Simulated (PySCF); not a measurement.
Here is a job for PySCF.
```python
from pyscf import gto, scf, mcscf
import numpy

mol = gto.Mole()
mol.atom = '''
    N    -0.00000000   -0.00000000   -0.54911021
    N     0.00000000    0.00000000    0.54911021
'''
mol.basis = 'sto-3g'
mol.verbose = 4
mol.build()

mf = scf.RHF(mol)
mf.kernel()
mc = mcscf.CASSCF(mf, 4, 6)
mc.fix_spin_(ss=0.0)
mc.kernel()
occ = numpy.linalg.eigvalsh(mc.fcisolver.make_rdm1(mc.ci, mc.ncas, mc.nelecas))[::-1]
ss = mc.fcisolver.spin_square(mc.ci, mc.ncas, mc.nelecas)[0]
print('natural occupations', occ.round(4), ' <S^2>', round(ss, 4))
```

**Question.** Give the number of basis functions at the level CASSCF(6,4)/STO-3G (PySCF).

**Answer.** 10

**Question.** Give the nuclear repulsion energy at the level CASSCF(6,4)/STO-3G.

**Answer.** 23.6106 Eh

**Question.** What SCF-reference HOMO-LUMO gap does CASSCF(6,4)/STO-3G give?

**Answer.** 22.32 eV

**Question.** What natural occupations of the active orbitals does CASSCF(6,4)/STO-3G give?

**Answer.** 2.00, 1.99, 1.93, 0.08. With six electrons in four orbitals, the active space can't hold both of N₂'s degenerate π* orbitals, so it treats the two π directions unequally. These occupations and the total energy depend on that choice; a balanced space needs both π and both π* orbitals.

**Question.** What is the computed SCF-reference Mulliken (on the basis functions themselves) charges in atom order (CASSCF(6,4)/STO-3G)?

**Answer.** N1 0.00, N2 0.00

**Question.** Estimate the total energy that CASSCF(6,4)/STO-3G returns for this input.

**Answer.** -2926.2497 eV
